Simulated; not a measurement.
All-electron atom: Pa LXXX in [Ne] 3s2 (the NIST ground configuration). Calculated with a radial shooting solver on a logarithmic mesh with Libxc functionals: Dirac Kohn-Sham, exchange-only PBE, spin-unpolarised, spherical densities, finite nucleus; Fermi nuclear charge, rms radius 5.6995 fm.

Unscreened Slater integrals over Kohn-Sham orbitals (hartree). Large and small components are both included.

| integral | value |
|---|---|
| F0(3s1/2,3s1/2) | 6.4912 |
| F0(3s1/2,2p3/2) | 8.4292 |
| G1(3s1/2,2p3/2) | 0.88809 |
| F0(3s1/2,2p1/2) | 8.7509 |
| G1(3s1/2,2p1/2) | 0.91090 |
| F0(3s1/2,2s1/2) | 8.4344 |
| G0(3s1/2,2s1/2) | 0.85654 |
| F0(2p3/2,2p3/2) | 16.349 |
| F2(2p3/2,2p3/2) | 7.7724 |
| F0(2p3/2,2p1/2) | 17.831 |
| G2(2p3/2,2p1/2) | 7.3732 |
| F0(2p3/2,2s1/2) | 16.040 |
| G1(2p3/2,2s1/2) | 9.0930 |
| F0(2p1/2,2p1/2) | 19.978 |
| F0(2p1/2,2s1/2) | 17.487 |
| G1(2p1/2,2s1/2) | 8.6363 |
| F0(2s1/2,2s1/2) | 16.022 |

The calculation behind this took 0.04 s of wall time on one thread (processor not recorded).
